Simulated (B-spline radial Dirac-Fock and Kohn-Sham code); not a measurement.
Characteristic X-ray lines: Fl

System: neutral flerovium, 1s2 2s2 2p6 3s2 3p6 3d10 4s2 4p6 4d10 4f14 5s2 5p6 5d10 5f14 6s2 6p6 6d10 7s2 7p2 (predicted ground configuration).

Input of the calculation (task.json; shells as n, l, electrons):

```json
{"items": [{
  "Z": 114,
  "q": 0,
  "cfg": [[1, 0, 2], [2, 0, 2], [2, 1, 6], [3, 0, 2], [3, 1, 6], [3, 2, 10], [4, 0, 2], [4, 1, 6], [4, 2, 10], [4, 3, 14], [5, 0, 2], [5, 1, 6], [5, 2, 10], [5, 3, 14], [6, 0, 2], [6, 1, 6], [6, 2, 10], [7, 0, 2], [7, 1, 2]],
  "A": 290,
  "rrms": 6.1036,
  "do": ["binding"],
  "screen": [7, 1]
}]}
```

Launch: `python xray_run.py task.json out`

Ground-state iterations (step, energy in Ha, error):

```
  1 -49706.42528446 9.38e+00
  2 -49714.93452943 5.78e-01
  3 -49715.81056188 1.95e-01
  4 -49715.85019536 8.24e-02
  5 -49715.85560698 1.46e-02
  6 -49715.85604165 1.92e-03
  7 -49715.85605779 1.86e-04
  8 -49715.85605810 3.99e-05
  9 -49715.85605814 1.87e-05
 10 -49715.85605814 1.94e-06
 11 -49715.85605814 1.72e-07
```

Calculated with a radial B-spline solver, using Dirac-Fock ΔSCF + Breit + QED. A line energy is the difference of two single-hole energies; the list is a selection of electric-dipole transitions between resolved j subshells. Electron correlation is not included.

```tsv
line	energy (eV)	wavelength (Å)
Kβ2'	198080.2	0.062593
Kβ2''	197245.9	0.062858
Kβ1	192471.6	0.064417
Kβ3	189579.2	0.065400
Kα1	171893.4	0.072129
Kα2	160044.3	0.077469
Lγ4	40784.6	0.30400
Lγ6	39869.3	0.31098
Lγ3	39124.7	0.31689
Lγ1	38436.5	0.32257
Lγ2	38290.4	0.32380
Lγ5	36942.4	0.33562
```
